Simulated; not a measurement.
All-electron atom: At20+ in [Kr] 4d10 4f14 5s2 5p3 (the NIST ground configuration). Method: scalar-relativistic Kohn-Sham, LDA (Slater exchange, VWN5 correlation), spin-polarised, spherical densities, point nucleus; open shells are filled with parallel spins first (spin-orbit coupling, left out, can overturn this in heavy ions); computed with a radial shooting solver on a logarithmic mesh with Libxc functionals.

Local quantities along the radius. ELF = 1/(1 + alpha^2) is the electron localisation function; alpha = (tau - tau_W)/tau_unif compares the Pauli kinetic energy density with that of the uniform gas (summed over spins). tau is taken from the large components.

```
   r/bohr * ELF (the largest magnitude, 0.999, reaches the edge; | marks zero)
 0.001308 |                                                      *
 0.001703 |                                                      *
 0.002218 |                                                      *
 0.002888 |                                                      *
 0.003791 |                                                      *
 0.004936 |                                                      *
 0.006428 |                                                     *
  0.00837 |                                                    *
   0.0109 |                                               *
  0.01419 |                                   *
  0.01848 |                    *
  0.02406 |                  *
  0.03133 |                            *
   0.0408 |                                       *
  0.05312 |                                      *
  0.06917 |                        *
   0.0908 |                   *
   0.1182 |                                 *
    0.154 |                                     *
   0.2005 |                    *
    0.261 |                    *
   0.3399 |                                     *
   0.4426 |                                   *
   0.5763 |                     *
   0.7504 |                      *
   0.9771 |                                *
    1.272 |                   *
    1.657 |*
    2.157 *
```

On this mesh the ELF has minima near r = 0.021, 0.079, 0.23, 0.66 bohr, which separate the shells, and maxima near 0.047 (0.74), 0.13 (0.70), 0.39 (0.71), 0.98 (0.60).

Cost: the calculation behind this took 0.26 s of wall time on one thread (processor not recorded).
